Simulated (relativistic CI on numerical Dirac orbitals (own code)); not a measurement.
**Slater and spin-orbit integrals, Cm II**

Method of calculation: Dirac-Coulomb-Breit CI, KLI orbitals optimised for each configuration, model QED (radiative potential, 1s self-energy scaled to tabulated hydrogen-like ionisation energies), valence Slater integrals scaled by 0.85, P86 correlation energy added to each configuration (own radial code, finite nucleus).

Slater integrals F^k, G^k are unscaled and averaged over j, outside the closed core [Rn]; ζ comes from projecting the Hamiltonian with its Breit term on Σ l·s of the shell.

- 5f⁷7s²: F^2(5f,5f) = 80506, F^4(5f,5f) = 52288, F^6(5f,5f) = 38284, ζ(5f) = 2888.2 cm⁻¹; <r>(5f) = 1.229, <r^2>(5f) = 1.856 (bohr units).
- 5f⁸7s: F^2(5f,5f) = 75688, F^4(5f,5f) = 48839, F^6(5f,5f) = 35654, ζ(5f) = 2700.9, G^3(5f,7s) = 4239.1 cm⁻¹; <r>(5f) = 1.299, <r^2>(5f) = 2.132, <r>(7s) = 3.767, <r^2>(7s) = 15.97 (bohr units).
- 5f⁹: F^2(5f,5f) = 70442, F^4(5f,5f) = 45122, F^6(5f,5f) = 32835, ζ(5f) = 2497.3 cm⁻¹; <r>(5f) = 1.384, <r^2>(5f) = 2.503 (bohr units).

For a near-neutral ion this model can misplace configurations by up to about 10,000 cm⁻¹ (more where the count of f electrons changes) and terms by 10 to 25 % of their spread. Rates follow the energies as ν³ (E1, M1) or ν⁵ (E2), so they and the lifetimes can be off by large factors. The fine structure of a lone outer electron comes out too small, for d and f at times inverted, and misplaced configurations move strength between like terms. 10 of the 32 excited levels that our extract of the measured tables holds in this range could be paired (the sources list more); they are missed by 7654 cm⁻¹ on average and 8233 at most, and levels without a partner can miss by more.

Averages of the first 5 configurations, taken without configuration mixing, which lowers the lowest level and can move excited configurations by several eV; other configurations of the list can lie among them:

```json
{"Configuration": "5f⁷7s²", "Parity": "odd", "States": "3432", "Average energy above the lowest level (eV)": "8.5"}
{"Configuration": "5f⁸7s", "Parity": "even", "States": "6006", "Average energy above the lowest level (eV)": "7.7"}
{"Configuration": "5f⁹", "Parity": "odd", "States": "2002", "Average energy above the lowest level (eV)": "11.0"}
{"Configuration": "5f⁸8s", "Parity": "even", "States": "6006", "Average energy above the lowest level (eV)": "13.7"}
{"Configuration": "5f⁷8s²", "Parity": "odd", "States": "3432", "Average energy above the lowest level (eV)": "24.4"}
```

Cost: the run behind this took 1.5 s (wall time) on one thread (processor not recorded).
